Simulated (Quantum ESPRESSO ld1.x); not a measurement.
Q: The actinium ion Ac3+, 86 electrons, occupied as [Hg] 6p5.75 5f0.25 (fractional occupations, a model configuration). Calculated with ld1.x of Quantum ESPRESSO 7.5: Dirac Kohn-Sham, LDA (Slater exchange, Perdew-Zunger correlation), spin-unpolarised, spherical densities, point nucleus; open shells fill j = l - 1/2 first.

Spin-orbit splittings of the eigenvalues, e(l+1/2) - e(l-1/2), with zeta = 2 splitting/(2l+1) and mean radii in bohr:

| shell | occ. | splitting (eV) | zeta (eV) | <r> j=l-1/2 | <r> j=l+1/2 |
|---|---|---|---|---|---|
| 2p | 6 | 3248 | 2165 | 0.04834 | 0.05816 |
| 3p | 6 | 741.6 | 494.4 | 0.1456 | 0.1633 |
| 3d | 10 | 153.0 | 61.21 | 0.1411 | 0.1464 |
| 4p | 6 | 190.2 | 126.8 | 0.3366 | 0.3727 |
| 4d | 10 | 35.26 | 14.10 | 0.3712 | 0.3822 |
| 4f | 14 | 8.881 | 2.537 | 0.3761 | 0.3817 |
| 5p | 6 | 42.98 | 28.65 | 0.7473 | 0.8282 |
| 5d | 10 | 6.205 | 2.482 | 0.9451 | 0.9749 |
| 5f | 0.25 | 0.5136 | 0.1468 | 1.691 | 1.729 |
| 6p | 5.75 | 7.093 | 4.729 | 1.778 | 1.988 |
| 6d | 0 | 0.6758 | 0.2703 | 2.682 | 2.758 |
| 6f | 0 | 0.06864 | 0.01961 | 5.359 | 5.413 |
| 7p | 0 | ? | ? | 3.936 | 4.298 |

Estimate the 7p splitting.

A: 1.592 eV (zeta = 1.062 eV).

Run time: the calculation behind this took 2.2 s of wall time on one thread (processor not recorded).
